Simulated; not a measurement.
Reactions of B$_{2}$H$_{4}$O$_{5}$ (`OB(O)OB(O)O`).

Program: an electronic-structure code. Geometries: PBE0-D4/def2-TZVP. ΔE: electronic, gas phase. CCSD(T)/CBS is the MP2 limit (def2-TZVPP, def2-QZVPP) plus CCSD(T) − MP2 in def2-TZVPP, frozen cores. This one scheme is used for every species. DFT in def2-TZVPP. def2 core potentials past Kr. For Ge, I, Te outer-core shells are correlated without core-valence functions, which leaves a few kJ/mol of doubt a bond. Scalar relativity is left out up to krypton. One conformer a species, not always the lowest.

```
                                                       reaction  r2SCAN-D4 (kJ/mol)  B2PLYP (kJ/mol)  PBE-D4 (kJ/mol)  CCSD/CBS(def2) (kJ/mol)
                      `OB(O)OB(O)O` + H₂O → `OB(O)O` + `OB(O)O`                 -12              -14              -12                       -9
 `OB(O)OB(O)O` + `C[SiH2][TeH]` → `C[SiH2][Te]B(O)O` + `OB(O)O`                  76               78               66                       76
`OB(O)OB(O)O` + `O=C/C=C\O` → `O[B-]1(O)OC=CC=[O+]1` + `OB(O)O`                  26               32               31                       28
                    `OB(O)OB(O)O` + `CI` → `OB(O)CI` + `OB(O)O`                 118              118              108                      116
                    `OB(O)OB(O)O` + `BS` → `OB(O)BS` + `OB(O)O`                 129              131              114                      131
`OB(O)OB(O)O` + `[CH3][GeH3]` → `[CH3][GeH2][B](O)O` + `OB(O)O`                 134              136              119                      135
```

Question: Give the CCSD(T)/CBS values in the same order. (An estimate is asked.)

Answer: Computed: -7, 72, 27, 114, 128, 131 kJ/mol.

Largest T1 diagnostic: 0.018, for `O=C/C=C\O`.

Wall-clock times of runs on species here (3 to 13 atoms): PBE-D4/def2-TZVPP single point (13 runs), 0.25 to 3.5 s each on 2 to 4 threads, plus one NVIDIA H100 GPU for 2 of the runs; PBE0-D4/def2-TZVP vibrational analysis (10 runs), 0.8 s to 3.9 min each on 2 to 4 threads. They ran on various AMD EPYC and Arm Neoverse processors (where recorded). Some hosts and some GPUs were shared, so the times are rough. The program was a development build.
